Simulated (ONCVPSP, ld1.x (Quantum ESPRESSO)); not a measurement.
## Pseudopotentials across the periodic table

Generated with ld1.x 7.5 (TM, RRKJ, ultrasoft, PAW), atompaw 4.2 or ONCVPSP 4.0.1. The cutoff is in Ry: for ld1.x and atompaw files where the sum of valence levels is converged to 10 mRy in a Bessel basis, for ONCV files where the hardest occupied wave has 1 mHa per electron of residual kinetic energy. The error is the largest all-electron minus pseudo excitation energy over each file’s own test configurations (ionisations up to +4, promotions, holes and added fractions of an electron), all of which were solved. The labels leave out finer settings (local radius, basis sizes, second energies), which also bear on the numbers. Spin-polarised tests are not counted. The rows are a selection from randomly drawn settings: files with unsolved tests, undetermined cutoffs or missed reference levels are left out.

A true bound ghost makes a file unfit for plane-wave use even where its test errors are small: the radial tests pick states by their node count and pass the ghost by.

| element | potential | cutoff (Ry) | largest error (meV) | bound ghosts |
| --- | --- | --- | --- | --- |
| B | ONCV, PBE, scalar-relativistic, rc 1.40/3.25 (sp), local smoothed, core correction no, reference 2s2 2p1, qcut 4/5.2, projectors 2/2 | 42 | +278 | none |
| B | TM, LDA (PZ), non-relativistic, rc 1.15/2.60 (sp), local smoothed, core correction yes, reference 2s2 2p1 | 21 | +131 | none |
| C | ONCV, BLYP, non-relativistic, rc 1.25/2.15/1.90 (spd), local smoothed, core correction yes, reference 2s2 2p1, qcut 6.3/8/5, projectors 2/2/2 | 36 | +365 | none |
| S | PAW, PBEsol, scalar-relativistic, rc 2.56/1.80 (sp), local smoothed, core correction yes, reference 3s2 3p4 | 18 | -8.7 | none |
| Mo | ONCV, PBE, scalar-relativistic, rc 2.90/2.50/2.30 (spd), local smoothed, core correction no, reference 4p6 4d5 5s0.5 5p0.5, qcut 2.2/5.6/7.1, projectors 2/2/2 | 32 | +11 | none |
| U | ONCV, LDA (Perdew-Wang 92), scalar-relativistic, rc 2.25/1.75/3.05/1.80 (spdf), local smoothed, core correction yes, reference 5f3 6s2 6p6 6d1.5 7s1.5, qcut 4.1/3.9/3.3/11.2, projectors 2/2/3/2 | 109 | -89 | s, p |
| Pu | ONCV, PBEsol, fully relativistic, rc 2.60/1.75/2.40/1.68 (spdf), local smoothed, core correction yes, reference 5f6 6s2 6p6 7s0.5, qcut 3.8/5/4.4/9.9, projectors 2/2/2/2 | 77 | +4.9 | s |

Q: Fill in the row for Be: ONCV, LDA (Perdew-Wang 92), fully relativistic, rc 0.65/0.55/0.65 (spd), local smoothed, core correction no, reference 1s2 2s2, qcut 15.9/17.2/15.5, projectors 2/2/3.

A: cutoff 240 Ry, largest error +444 meV, bound ghosts: d5/2, d3/2.

Q: Fill in the row for H: ONCV, LDA (Perdew-Zunger), scalar-relativistic, rc 0.95/0.85 (sp), local smoothed, core correction no, reference 1s0.75, qcut 5.6/9.5, projectors 3/3.

A: cutoff 37 Ry, largest error +0.3 meV, bound ghosts: s.

Cost: 9 timed runs behind this took 1.7 to 8.6 s of wall time each (median 2.4 s), on one thread (processor not recorded).
